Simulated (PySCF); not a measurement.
PySCF input file for B(H)3(AsH3) (AsBH6), SMILES B.[AsH3] (of its parts, which are bonded in the computed structure), neutral, multiplicity 1, TDA-CAM-B3LYP/def2-SVPD. The structure is a stationary point at PBE0-D3(BJ)/def2-TZVP.

```python
import numpy as np
from pyscf import gto, scf, dft, tdscf

mol = gto.M(
    atom='''
    B     0.00000000   -0.00000000    1.70774022
    H    -0.00000000    1.17776815    1.97193652
    H    -1.01997714   -0.58888408    1.97193652
    H     1.01997714   -0.58888408    1.97193652
    As   -0.00000000    0.00000000   -0.34103692
    H    -1.14371378    0.66032346   -1.06676408
    H     0.00000000   -1.32064692   -1.06676408
    H     1.14371378    0.66032346   -1.06676408
    ''',
    basis='def2-SVPD',
    charge=0,
    spin=0,
    symmetry=True,
    max_memory=1600,
    verbose=4,
)
mf = dft.RKS(mol, xc='cam-b3lyp').density_fit(auxbasis='def2-universal-jkfit')
mf.grids.level = 3
mf.conv_tol = 1e-9
mf.max_cycle = 100
mf.kernel()
mf.grids = dft.Grids(mol).set(level=1).build(with_non0tab=True)  # coarser grid for the response kernel
td = tdscf.TDA(mf)
td.singlet = True
td.nstates = 10
td.conv_tol = 1e-4
td.kernel(x0=td.get_init_guess(mf, 15))
td.analyze()
tt = tdscf.TDA(mf)
tt.singlet = False
tt.nstates = 4
tt.conv_tol = 1e-4
tt.kernel(x0=tt.get_init_guess(mf, 9))
tt.analyze(verbose=3)
```

Program output:

```
PySCF version 2.14.0

[INPUT] verbose = 4
[INPUT] num. atoms = 8
[INPUT] num. electrons = 44
[INPUT] charge = 0
[INPUT] spin (= nelec alpha-beta = 2S) = 0
[INPUT] symmetry True subgroup None
[INPUT] Mole.unit = angstrom
[INPUT] Symbol           X                Y                Z      unit          X                Y                Z       unit  Magmom
[INPUT]  1 B      0.000000000000   0.000000000000   1.707740220000 AA    0.000000000000   0.000000000000   3.227161307704 Bohr   0.0
[INPUT]  2 H      0.000000000000   1.177768150000   1.971936520000 AA    0.000000000000   2.225659241736   3.726419957828 Bohr   0.0
[INPUT]  3 H     -1.019977140000  -0.588884080000   1.971936520000 AA   -1.927477447917  -1.112829630316   3.726419957828 Bohr   0.0
[INPUT]  4 H      1.019977140000  -0.588884080000   1.971936520000 AA    1.927477447917  -1.112829630316   3.726419957828 Bohr   0.0
[INPUT]  5 As     0.000000000000   0.000000000000  -0.341036920000 AA    0.000000000000   0.000000000000  -0.644466377165 Bohr   0.0
[INPUT]  6 H     -1.143713780000   0.660323460000  -1.066764080000 AA   -2.161305809091   1.247830493025  -2.015891950724 Bohr   0.0
[INPUT]  7 H      0.000000000000  -1.320646920000  -1.066764080000 AA    0.000000000000  -2.495660986050  -2.015891950724 Bohr   0.0
[INPUT]  8 H      1.143713780000   0.660323460000  -1.066764080000 AA    2.161305809091   1.247830493025  -2.015891950724 Bohr   0.0

nuclear repulsion = 109.56790425832
point group symmetry = C3v, use subgroup Cs
symmetry origin: [ 0.00000000e+00 -4.29483217e-10  2.57689926e-09]
symmetry axis x: [8.66025404e-01 5.00000000e-01 3.42318228e-10]
symmetry axis y: [ 0.00000000e+00 -6.84636457e-10  1.00000000e+00]
symmetry axis z: [ 5.00000000e-01 -8.66025404e-01 -5.92912564e-10]
num. orbitals of irrep A' = 68
num. orbitals of irrep A" = 38
number of shells = 46
number of NR pGTOs = 170
number of NR cGTOs = 106
basis = def2-SVPD
ecp = {}


[settings echo left out]
init E= -2263.23971750924
HOMO (A') = -0.360746025826531  LUMO (A') = -0.00341336470603304  gap/eV = 9.72352
cycle= 1 E= -2264.05580630636  delta_E= -0.816  |g|= 0.368  |ddm|= 3.13
HOMO (A') = -0.313333396711885  LUMO (A') = 0.00342235163391802  gap/eV = 8.61936
cycle= 2 E= -2264.07348049007  delta_E= -0.0177  |g|= 0.314  |ddm|= 1.05
HOMO (A') = -0.364917534280702  LUMO (A') = 0.0182590956075583  gap/eV = 10.42677
cycle= 3 E= -2264.09185741725  delta_E= -0.0184  |g|= 0.0215  |ddm|= 0.489
HOMO (A') = -0.372501583204857  LUMO (A') = 0.0214587458825748  gap/eV = 10.72021
cycle= 4 E= -2264.09194895404  delta_E= -9.15e-05  |g|= 0.0107  |ddm|= 0.065
HOMO (A') = -0.36987853912094  LUMO (A') = 0.0213791169435504  gap/eV = 10.64666
cycle= 5 E= -2264.0919844943  delta_E= -3.55e-05  |g|= 0.00137  |ddm|= 0.0265
HOMO (A') = -0.369896123374811  LUMO (A') = 0.0211141386759279  gap/eV = 10.63993
cycle= 6 E= -2264.09198521994  delta_E= -7.26e-07  |g|= 0.000331  |ddm|= 0.00477
HOMO (A') = -0.369841194601705  LUMO (A') = 0.0211346165652828  gap/eV = 10.63899
cycle= 7 E= -2264.09198526404  delta_E= -4.41e-08  |g|= 7.64e-05  |ddm|= 0.000897
HOMO (A') = -0.369849736941107  LUMO (A') = 0.0211305696723345  gap/eV = 10.63912
cycle= 8 E= -2264.09198526665  delta_E= -2.61e-09  |g|= 9.61e-06  |ddm|= 0.000235
HOMO (A') = -0.369850519643475  LUMO (A') = 0.0211302845276111  gap/eV = 10.63913
cycle= 9 E= -2264.0919852667  delta_E= -5.32e-11  |g|= 1.28e-06  |ddm|= 5.01e-05
HOMO (A') = -0.369850525211198  LUMO (A') = 0.0211304383510345  gap/eV = 10.63913
Extra cycle  E= -2264.0919852667  delta_E= -2.73e-12  |g|= 6.86e-07  |ddm|= 7.83e-06
converged SCF energy = -2264.0919852667
tot grids = 27344


******** <class 'pyscf.tdscf.rks.TDA'> for <class 'pyscf.df.df_jk.DFSymAdaptedRKS'> ********
nstates = 10 singlet
deg_eia_thresh = 1.000e-03
wfnsym = None
conv_tol = 0.0001
eigh lindep = 1e-12
eigh level_shift = 0
eigh max_cycle = 100


Excitation energies (eV)
[7.64386986 7.76094861 7.76096008 7.97138517 7.97139762 8.15216389
 8.2431879  8.24319371 8.34942991 8.34943913]

** Singlet excitation energies and oscillator strengths **
Excited State   1:  ???      7.64387 eV    162.20 nm  f=0.0734
      20 -> 23        0.66785
      21 -> 24       -0.14644
      22 -> 25       -0.14643
Excited State   2:  ???      7.76095 eV    159.75 nm  f=0.0022
      20 -> 24       -0.12703
      21 -> 23       -0.67806
Excited State   3:  ???      7.76096 eV    159.75 nm  f=0.0022
      20 -> 25        0.12705
      22 -> 23        0.67806
Excited State   4:  ???      7.97139 eV    155.54 nm  f=0.0209
      20 -> 24       -0.61997
      21 -> 23        0.14811
      21 -> 25       -0.17234
      21 -> 26        0.11495
      22 -> 24       -0.17231
Excited State   5:  ???      7.97140 eV    155.54 nm  f=0.0209
      20 -> 25       -0.61996
      21 -> 24       -0.17233
      22 -> 23        0.14813
      22 -> 25        0.17237
      22 -> 26        0.11494
Excited State   6:  ???      8.15216 eV    152.09 nm  f=0.0000
      21 -> 25       -0.49461
      22 -> 24        0.49463
Excited State   7:  ???      8.24319 eV    150.41 nm  f=0.0147
      20 -> 25        0.25316
      21 -> 24       -0.45558
      22 -> 25        0.45558
Excited State   8:  ???      8.24319 eV    150.41 nm  f=0.0147
      20 -> 24        0.25312
      21 -> 25       -0.45559
      22 -> 24       -0.45558
Excited State   9:  ???      8.34943 eV    148.49 nm  f=0.0612
      21 -> 26       -0.67520
Excited State  10:  ???      8.34944 eV    148.49 nm  f=0.0612
      22 -> 26       -0.67521

** Transition electric dipole moments (AU) **
state          X           Y           Z        Dip. S.      Osc.
  1         0.0000      0.0000      0.6262      0.3921      0.0734
  2        -0.0542      0.0940     -0.0000      0.0118      0.0022
  3        -0.0940     -0.0543      0.0000      0.0118      0.0022
  4        -0.1634      0.2831     -0.0000      0.1068      0.0209
  5         0.2831      0.1634     -0.0000      0.1068      0.0209
  6        -0.0000      0.0000     -0.0000      0.0000      0.0000
  7        -0.2336     -0.1349      0.0000      0.0728      0.0147
  8         0.1348     -0.2336      0.0000      0.0727      0.0147
  9         0.2735     -0.4738      0.0000      0.2993      0.0612
 10        -0.4738     -0.2735     -0.0000      0.2993      0.0612

** Transition velocity dipole moments (imaginary part, AU) **
state          X           Y           Z        Dip. S.      Osc.
  1         0.0000      0.0000      0.1645      0.0270      0.0642
  2        -0.0120      0.0207     -0.0000      0.0006      0.0013
  3        -0.0207     -0.0120      0.0000      0.0006      0.0013
  4        -0.0110      0.0191     -0.0000      0.0005      0.0011
  5         0.0191      0.0110     -0.0000      0.0005      0.0011
  6        -0.0000      0.0000     -0.0000      0.0000      0.0000
  7        -0.0048     -0.0028      0.0000      0.0000      0.0001
  8         0.0028     -0.0048      0.0000      0.0000      0.0001
  9         0.0893     -0.1547      0.0000      0.0319      0.0693
 10        -0.1547     -0.0893     -0.0000      0.0319      0.0693

** Transition magnetic dipole moments (imaginary part, AU) **
state          X           Y           Z
  1        -0.0000      0.0000     -0.0000
  2        -0.7413     -0.4280      0.0000
  3         0.4279     -0.7412      0.0000
  4         0.7679      0.4434      0.0000
  5         0.4434     -0.7679     -0.0000
  6        -0.0000     -0.0000     -0.5129
  7         0.2501     -0.4332      0.0000
  8         0.4333      0.2501     -0.0000
  9        -0.4300     -0.2482     -0.0000
 10        -0.2483      0.4300     -0.0000


******** <class 'pyscf.tdscf.rks.TDA'> for <class 'pyscf.df.df_jk.DFSymAdaptedRKS'> ********
nstates = 4 triplet
deg_eia_thresh = 1.000e-03
wfnsym = None
conv_tol = 0.0001
eigh lindep = 1e-12
eigh level_shift = 0
eigh max_cycle = 100


Excitation energies (eV)
[7.11271495 7.14466608 7.14466877 7.54999678]

** Triplet excitation energies and oscillator strengths **
Excited State   1:  ???      7.11271 eV    174.31 nm  f=0.0000
Excited State   2:  ???      7.14467 eV    173.53 nm  f=0.0000
Excited State   3:  ???      7.14467 eV    173.53 nm  f=0.0000
Excited State   4:  ???      7.55000 eV    164.22 nm  f=0.0000
```

Self-consistency was reached.
